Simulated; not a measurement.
C III, configuration [He] 2s2. All-electron calculation, scalar-relativistic Kohn-Sham, LB94 model potential, spin-polarised, spherical densities, finite nucleus; Fermi nuclear charge, rms radius 2.4702 fm. Program: a radial shooting solver on a logarithmic mesh with Libxc functionals.

Normalised radial functions P(r) = r R(r), r in bohr:

r	1s	2s	2p
0.01692	0.4239	0.1106	0.0027
0.02067	0.5062	0.1320	0.0039
0.02525	0.6015	0.1567	0.0057
0.03083	0.7104	0.1848	0.0084
0.03766	0.8330	0.2163	0.0123
0.046	0.9681	0.2507	0.0179
0.05664	1.1189	0.2884	0.0263
0.06917	1.2688	0.3249	0.0379
0.08449	1.4160	0.3587	0.0541
0.1032	1.5500	0.3860	0.0765
0.126	1.6574	0.4016	0.1071
0.154	1.7229	0.3987	0.1480
0.188	1.7310	0.3698	0.2014
0.2297	1.6692	0.3072	0.2691
0.2805	1.5313	0.2044	0.3517
0.3454	1.3127	0.0522	0.4519
0.4218	1.0491	-0.1331	0.5564
0.5152	0.7649	-0.3421	0.6595
0.6293	0.4987	-0.5506	0.7485
0.7686	0.2847	-0.7296	0.8124
0.9388	0.1391	-0.8506	0.8408
1.147	0.0563	-0.8885	0.8218
1.401	0.0182	-0.8304	0.7473
1.711	0.0044	-0.6870	0.6207
2.106	0.0007	-0.4857	0.4536
2.572	0.0001	-0.2934	0.2903
3.142	0.0000	-0.1449	0.1558
3.838	0.0000	-0.0562	0.0674
4.687	0.0000	-0.0163	0.0224

1s: eigenvalue -331.68 eV, 0 radial nodes, <r> = 0.268 bohr, 90 % of the charge inside 0.479 bohr. 2s: eigenvalue -46.328 eV, 1 radial node at r = 0.367 bohr, <r> = 1.37 bohr, 90 % of the charge inside 2.13 bohr. 2p (empty): eigenvalue -38.719 eV, 0 radial nodes, <r> = 1.28 bohr, 90 % of the charge inside 2.12 bohr.

The calculation behind this needed 0.7 s of wall time on one thread (processor not recorded).
